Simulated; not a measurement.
Values are calculated unless marked as measured or tabulated.
Coulomb parameter of the 6d shell of the dubnium ion Db3+ in the model configuration [Rn] 5f14 6d0.5 7s1.5, as a second difference U = [E(n + 0.25) + E(n - 0.25) - 2 E(n)] / (0.25)^2 with all orbitals relaxed. "Bare": the charge of the atom changes with n. "Screened": the 7s shell takes up the change at fixed total charge, which measures U(6d,6d) + U(7s,7s) - 2 U(6d,7s). Level of theory: scalar-relativistic Kohn-Sham, PBE, spin-unpolarised, spherical densities, finite nucleus; Fermi nuclear charge, rms radius 5.96 fm (estimated from 0.836 A^(1/3) + 0.57 fm) (a radial shooting solver on a logarithmic mesh with Libxc functionals). Estimate both.

Answer. U(bare) = 10.608 eV, U(screened by 7s) = 0.395 eV, against the Slater integral F0(6d,6d) = 12.197 eV with frozen orbitals.

Run times: 5 timed runs behind this needed 0.18 to 0.19 s of wall time each (median 0.18 s), on one thread of Arm Neoverse V2. The hosts were shared, so the times are rough.
